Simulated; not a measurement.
Q: The mean radii <r> (bohr) of the occupied orbitals of an atom or ion are listed with their occupations. Calculated with a radial shooting solver on a logarithmic mesh with Libxc functionals: scalar-relativistic Kohn-Sham, BLYP, spin-unpolarised, spherical densities, point nucleus.

orbital  occ.       <r>
1s          2  0.009712
2s          2   0.04088
2p          6   0.04156
3s          2    0.1070
3p          6    0.1173
3d         10    0.1083
4s          2    0.2284
4p          6    0.2578
4d         10    0.2663
4f         14    0.2528
5s          2    0.4510
5p          6    0.5247
5d         10    0.5922
6s          2    0.9222
5f         14    0.7098
6p          6     1.166
7s          2     2.453
6d         10     1.759

Name the element and its charge.

A: Z = 112, copernicium, charge 0: Cn in [Rn] 5f14 6d10 7s2. The 1s radius gives Z: for a bare nucleus <r> = (2 gamma + 1)/(2Z) with gamma = sqrt(1 - (Z/c)^2), 0.009609 bohr for Z = 112, and screening makes it slightly larger (0.009712 here). The occupations add up to 112, and the charge is Z minus that.

Run time: the run behind this took 0.28 s on one thread (processor not recorded).
